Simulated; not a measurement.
A set of 12 reactions (ligand exchange), with CCSD(T)/CBS values in kJ/mol:

| reaction | ΔE |
| --- | --- |
| `NC([SiH3])[SiH3]` + `C[O][Sc]([OH])[Cl]` → `C[O][Sc]([Cl])[O][SiH3]` + `NC[SiH3]` | -119.6 |
| `F[SiH2][Si](Cl)(Cl)Cl` + `[SiH3]N[SiH3]` → `F[SiH2]N([SiH3])[SiH3]` + `Cl[SiH](Cl)Cl` | -92.6 |
| `[AlH2][NH][SiH2]CCl` + `N[SiH2]O[SiH3]` → `[AlH2][NH][SiH2]O[SiH3]` + `N[SiH2]CCl` | 12.1 |
| `[F][Cd][N]([SiH3])[SiH3]` + `O[SiH3]` → `[F][Cd][O][SiH3]` + `[SiH3]N[SiH3]` | -5.5 |
| `C[SiH2][SiH2]F` + `OB[SiH3]` → `C[SiH2]OB[SiH3]` + `F[SiH3]` | -98.6 |
| `C=C[N](C)[GeH3]` + `[SiH3][SeH]` → `[SiH3][Se][GeH3]` + `C=CNC` | -50.5 |
| `[SiH3]CC1=CB1` + `B[SiH2]CS` → `B[SiH2]CS[SiH3]` + `CC1=CB1` | -54.1 |
| `COC(O)[SiH3]` + `CO[Si](O)(O)O` → `CO[Si](O)(O)O[SiH3]` + `COCO` | -146.3 |
| `N[SiH2]C(F)S` + H₂S → `N[SiH2]S` + `FCS` | -69.1 |
| `CC1=[N+](C)[Zn-]([CH3])[N]1C` + `N=CO` → `[CH3][Zn][O]C=N` + `C/N=C(\C)NC` | 27.9 |
| `C[SiH2]C(N)O` + H₂S → `NC(O)[SiH2]S` + CH₄ | -71.3 |
| `BrBB1C=C1` + H–F → `FBBr` + `B1C=C1` | -127.5 |

Gas-phase electronic energies from the program, PBE0-D4/def2-TZVP geometries. CCSD(T)/CBS adds triple-zeta CCSD(T) − MP2 to the extrapolated MP2 energy (def2 sets, frozen cores). This one scheme is used for every species. Functionals use def2-TZVPP. B3LYP here is the variant with VWN-RPA as its local correlation; programs differ in this. Elements past krypton have def2 core potentials. For Br, Cd, Ge, Sc, Se outer-core shells are correlated without core-valence functions, which leaves a few kJ/mol of doubt a bond. Scalar relativity is left out up to krypton. Each species was taken in one conformer, which may not be the lowest. Close contacts that the SMILES don't draw, and that count in the energies: Cl···Al 2.61 Å in `[AlH2][NH][SiH2]CCl`.

**Question.** Give the mean, mean absolute and largest difference (level minus CCSD(T)/CBS, kJ/mol) for: PBE-D4, PBE0-D4, B3LYP-D4, ωB97M-V, B2PLYP, PBE, r2SCAN, PBE0, HF/def2-TZVPP, MP2/def2-TZVPP, SCS-MP2/def2-TZVPP, HF/def2-QZVPP, MP2/def2-QZVPP, HF/CBS(def2). (Estimate.)

**Answer.** The calculation gave: 
| level | mean | mean absolute | largest |
| --- | --- | --- | --- |
| PBE-D4 | 6.9 | 10.1 | 28.0 |
| PBE0-D4 | 3.9 | 6.7 | 19.5 |
| B3LYP-D4 | -1.3 | 3.9 | 10.1 |
| ωB97M-V | -0.5 | 3.0 | -12.8 |
| B2PLYP | -3.6 | 4.3 | -11.7 |
| PBE | 5.1 | 9.7 | 29.1 |
| r2SCAN | -0.1 | 4.6 | 8.4 |
| PBE0 | 2.4 | 6.6 | 20.4 |
| HF/def2-TZVPP | -14.6 | 15.4 | -29.6 |
| MP2/def2-TZVPP | -1.0 | 3.6 | -8.1 |
| SCS-MP2/def2-TZVPP | -3.3 | 4.9 | -11.1 |
| HF/def2-QZVPP | -15.5 | 16.6 | -32.1 |
| MP2/def2-QZVPP | -1.7 | 3.1 | -8.6 |
| HF/CBS(def2) | -15.6 | 16.7 | -32.4 |

The largest T1 diagnostic in the set is 0.016, for `[F][Cd][O][SiH3]` (customary mark 0.02).

CCSD(T)/CBS is a level of theory with its own doubt, and the functionals carry their triple-zeta basis error, so these figures describe this set and don't rank the functionals.

Wall-clock times of runs on species here (2 to 20 atoms): PBE-D4/def2-TZVPP single point (46 runs), 0.2 to 19 s each on 2 to 4 threads, plus one NVIDIA H100 GPU for 3 of the runs; B97M-V/def2-TZVPP single point (44 runs), 0.45 to 18 s each on 2 to 4 threads, plus one NVIDIA H100 GPU for 2 of the runs; MP2/def2-QZVPP single point (34 runs), 4.3 to 37 s each on 2 to 4 threads, plus one NVIDIA H100 GPU for 2 of the runs; PBE0-D4/def2-TZVP vibrational analysis (43 runs), 1.2 s to 4.1 min each on 2 to 4 threads, plus one NVIDIA H100 GPU for one of the runs. They ran on various AMD EPYC, Arm Neoverse and Intel Xeon processors (where recorded). Some hosts and some GPUs were shared, so the times are rough. The program was a development build.
